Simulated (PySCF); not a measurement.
An unknown gives this computed stick spectrum. Level of theory: TDDFT CAM-B3LYP/def2-SVPD, vertical, gas phase, core orbitals frozen in the response in PySCF 2.14.0, density-fitted response routines. Geometries: GFN2-xTB, one conformer each.

| state | E (eV) | λ (nm) | f |
| --- | --- | --- | --- |
| S1 | 3.54 | 349.9 | 0.0000 |
| S2 | 3.71 | 334.5 | 0.0001 |
| S3 | 3.72 | 333.4 | 0.0001 |
| S4 | 5.25 | 236.4 | 0.0004 |
| S5 | 5.51 | 225.0 | 0.0091 |
| S6 | 5.54 | 223.8 | 0.0002 |
| S7 | 6.07 | 204.3 | 2.959 |
| S8 | 6.29 | 197.0 | 0.015 |

Triplets computed (Tamm–Dancoff): 3.02, 3.28, 3.29 eV.

Question: Which candidate is it?
A. `COc1cncs1`
B. `CCCSSC`
C. `C#CC#CN=C=S`
D. `C[C@@H]1CCC1=S`
E. `s1ncc(c1)CO`

Answer: C. Its S1 lies at 3.54 eV; the nearest of the others has S1 at 2.52 eV. S1 is HOMO→LUMO (74%), HOMO-1→LUMO+1 (22%). Löwdin shares by element: HOMO carbon 47% or more, sulfur 22% (atoms not listed hold the other 31%); LUMO carbon 34% or more, sulfur 22%, nitrogen 13% (atoms not listed hold the other 31%). At the same level the other candidates give, for their lowest levels:
- `C[C@@H]1CCC1=S`: 2.52 eV (f 0.000); 5.60 eV (f 0.215); 5.79 eV (f 0.015); 6.15 eV (f 0.076); 6.22 eV (f 0.004); T1 2.09 eV; HOMO -7.64, LUMO -0.91 eV
- `CCCSSC`: 5.06 eV (f 0.009); 5.07 eV (f 0.005); 6.23 eV (f 0.001); 6.36 eV (f 0.004); 6.56 eV (f 0.009); T1 4.37 eV; HOMO -8.06, LUMO 0.65 eV
- `OCc1cnsc1`: 5.61 eV (f 0.004); 5.65 eV (f 0.138); 6.10 eV (f 0.042); 6.32 eV (f 0.001); 6.80 eV (f 0.019); T1 4.02 eV; HOMO -8.84, LUMO -0.12 eV
- `COc1cncs1`: 5.32 eV (f 0.134); 5.43 eV (f 0.002); 5.67 eV (f 0.001); 6.15 eV (f 0.004); 6.42 eV (f 0.003); T1 3.57 eV; HOMO -7.76, LUMO 0.57 eV

Run times: 5 timed runs behind this (TDDFT CAM-B3LYP/def2-SVPD; inputs of 8 to 16 atoms) took 12 to 47 s of wall time each (median 36 s), on one thread of Arm Neoverse N1 (where recorded). Some hosts were shared, so the times are rough.
